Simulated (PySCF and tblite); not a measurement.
The numbers below are computed, except where a source is named.
2-fluorophenol, C₆H₅FO, numbered as in [OH:1][c:2]1[cH:3][cH:4][cH:5][cH:6][c:7]1[F:8].

First level. Conformers came from 60 starts (ETKDG and KDG, MMFF94s, GFN2-xTB); geometries are GFN2-xTB. Energies: B3LYP-D3(BJ)/def2-SVP (IEF-PCM, cyclohexane), with GFN2-xTB thermal terms (modes under about 100 cm⁻¹ blended into free rotors). Symmetry numbers and mirror images are counted. Conformers within 3 kcal/mol (GFN2-xTB free energy) were kept, 4 at most. GIAO shieldings: mPW1PW91/pcSseg-1 (IEF-PCM, cyclohexane). Shifts are against TMS (¹H), TMS (¹³C) at the same level. Run with PySCF (density fitting) and tblite.

It gives, at 298.15 K, with 2 conformers (largest weight 98 %): ¹H: 7.48 (H6, 1H), 7.43 (H4, 1H), 7.37 (H3, 1H), 7.14 (H5, 1H) ppm. ¹³C: 160.3 (C7), 152.5 (C2), 131.2 (C4), 125.2 (C5), 122.7 (C3), 122.1 (C6) ppm.

Second level: GFN2-xTB geometries, energies LC-wPBE-D3(BJ)/pcSseg-1 (IEF-PCM, dimethylsulfoxide), SCF tolerance 1e-06, shieldings LC-wPBE/pcSseg-1 (IEF-PCM, dimethylsulfoxide), SCF tolerance 1e-06, on up to 4 of the same conformers.

Q: How do the averaged shifts change?

A: 
```csv
signal,first,second,change (ppm)
H3,7.37,7.63,0.25
H4,7.43,7.77,0.33
H5,7.14,7.47,0.33
H6,7.48,7.85,0.37
C2,152.5,157.8,5.3
C3,122.7,128.5,5.8
C4,131.2,138.3,7.1
C5,125.2,131.8,6.5
C6,122.1,129.6,7.5
C7,160.3,164.8,4.4
```

The largest weight becomes 77 %.

H on N, O and S are left out: they exchange, and hydrogen bonds move them by several ppm. Shifts are unscaled: against experiment ¹³C can be off by 15 ppm or more and ¹H by 0.8 ppm.


Conformer gaps in def2-SVP or pcSseg-1 on xTB geometries can be 2 kcal/mol off for S=O, P=O and other polar bonds.

Cost: of two timed runs behind this (inputs of 13 atoms), the shorter took 37 s of wall time and the longer 2.4 min, on one thread of Arm Neoverse V1. The hosts were shared with other jobs, which can slow a run.
